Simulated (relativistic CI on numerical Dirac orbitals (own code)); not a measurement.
# Sensitivity of the levels of Rf XXVIII to α and to the nuclear radius

Computed by Dirac-Coulomb-Breit CI, orbitals from a KLI potential per configuration, derivatives by finite differences, unscaled Slater integrals, QED left out (own radial code, finite nucleus).

Configuration list (outside the closed core [Kr] 4d10 4f14): 5s2 5p6 5d9, 5s2 5p6 5d8 5f, 5s2 5p5 5d10, 5s2 5p6 5d8 6s, 5s2 5p5 5d9 5f, 5s 5p6 5d10, 5s2 5p6 5d8 6p, 5s2 5p6 5d7 6s2. Levels of other configurations are missing.

With x = (α/α₀)² − 1 an excitation energy changes as ω = ω₀ + qx; K = 2q/ω₀ is the relative enhancement. Terms are leading LS components, so labels can repeat. The field-shift factor is F = δν/δ⟨r²⟩ for the transition from the lowest level.

Lowest level 5s2 5p6 5d9 2D_5/2.

```csv
Level,ω₀ (cm⁻¹),q (cm⁻¹),F (GHz/fm²)
5s2 5p6 5d9 2D_3/2,183508,186100,39.5
5s2 5p5 5d10 2P°_3/2,1292081,146400,152
5s2 5p6 5d8 5f 4F°_5/2,1312072,-11510,138
5s2 5p6 5d8 5f 4F°_7/2,1320813,-6731,140
5s2 5p6 5d8 5f 4D°_3/2,1330779,40940,146
5s2 5p6 5d8 5f 2I°_13/2,1338245,-12370,139
5s2 5p6 5d8 5f 4G°_9/2,1339527,-6457,142
5s2 5p6 5d8 5f 2F°_5/2,1339986,-5853,141
5s2 5p6 5d8 5f 4H°_11/2,1348447,-8671,141
5s2 5p6 5d8 5f 2G°_7/2,1359000,-4696,143
5s2 5p6 5d8 5f 2D°_3/2,1361838,-7691,143
5s2 5p6 5d8 5f 4I°_15/2,1366235,22710,153
5s2 5p6 5d8 5f 2P°_1/2,1367037,23660,153
5s2 5p6 5d8 5f 2G°_9/2,1371145,15320,151
5s2 5p6 5d8 5f 2G°_9/2,1375558,-4204,144
5s2 5p6 5d8 5f 4H°_13/2,1377623,23750,154
5s2 5p6 5d8 5f 2P°_1/2,1379446,-11630,141
5s2 5p6 5d8 5f 2F°_7/2,1390491,21030,154
5s2 5p6 5d8 5f 2H°_11/2,1394092,22260,155
5s2 5p6 5d8 5f 2F°_5/2,1407172,6993,151
5s2 5p6 5d8 6s 4F_9/2,1412364,-972000,4930
5s2 5p6 5d8 5f 2G°_9/2,1413748,23590,156
5s2 5p6 5d8 5f 4G°_11/2,1425169,24230,157
```

At this charge energies of transitions that change n are usually good to better than 1 %, and those within a shell (Δn = 0) to a few per cent.

(1) Which transition from the lowest level has the largest |K|?

Answers

(1) 5s2 5p6 5d9 2D_3/2 at 183508 cm⁻¹, K = 2.03.
